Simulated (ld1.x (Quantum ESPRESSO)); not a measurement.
## Before and after: TM potential for francium

francium (Fr), norm-conserving Troullier–Martins (Kleinman–Bylander form), made with ld1.x (Quantum ESPRESSO) 7.5 (PBE, non-relativistic). Core [Rn], reference 6d0 7s0.75 7p0.25. Waves: 7s (bound): rc 3.25 bohr; 7p (bound): rc 4.20 bohr; 6d (bound, empty): rc 4.20 bohr. Local part: the d channel. Core correction: none.

Change: core correction a·sin(br)/r model core inside 1.52 bohr.

Cutoffs: the cutoffs (Ry, on a coarse ladder) from which the occupation-weighted sum of valence levels, in a spherical-Bessel basis at the reference potential, stays within 10 and 1 mRy of its value at 400 Ry; they do not see the model core or the augmentation charge, which bear on the density cutoff. Errors are all-electron minus pseudo energies relative to the spin-unpolarised reference configuration.

Q: What does the change do?

A: The potential gets neither clearly harder nor softer (8 Ry and 18 Ry → 8 Ry and 18 Ry); both files keep a bound ghost (s); of the 5 tests that both files solve, the error grows in 0 and shrinks in 5 by more than 15 % and 0.3 meV (median size 101.4 → 4.3 meV). Exchange and correlation are not linear in the density, so unscreening with the valence charge alone errs where core and valence overlap; a model core restores that term. A model core, the more so a compact one, raises the density cutoff, which this test does not measure.

| quantity | base | changed |
| --- | --- | --- |
| cutoff, loose | 8 Ry | 8 Ry |
| cutoff, tight | 18 Ry | 18 Ry |
| bound ghosts | s | s |
| error for 6d0 7s1 7p0, meV [ΔE -0.29 eV] | +4.0 | -0.9 |
| error for 6d0 7s0.5 7p0, meV [ΔE 1.08 eV] | +4.1 | -2.3 |
| error for 6d0 7s0 7p1, meV [ΔE 0.87 eV] | +323 | +4.3 |
| error for 6d1 7s0 7p0, meV [ΔE 0.88 eV] | +359 | -13 |
| error for 6d0.5 7s0.5 7p0, meV [ΔE 0.30 eV] | +101 | -6.1 |
| s: phases at 4.55 bohr within 0.05 rad from the reference energy up to (Ry; the scan ends near 5) | 0.0 | 0.0 |
| p: phases at 4.55 bohr within 0.05 rad from the reference energy up to (Ry; the scan ends near 5) | -0.0 | -0.0 |
| d: phases at 4.55 bohr within 0.05 rad from the reference energy up to (Ry; the scan ends near 5) | 1.0 | 1.0 |

 A true bound ghost makes a file unfit for plane-wave use even where its test errors are small: the radial tests pick states by their node count and pass the ghost by.

Of two timed runs behind this, the shorter needed 2.5 s of wall time and the longer 4.2 s, on one thread (processor not recorded).
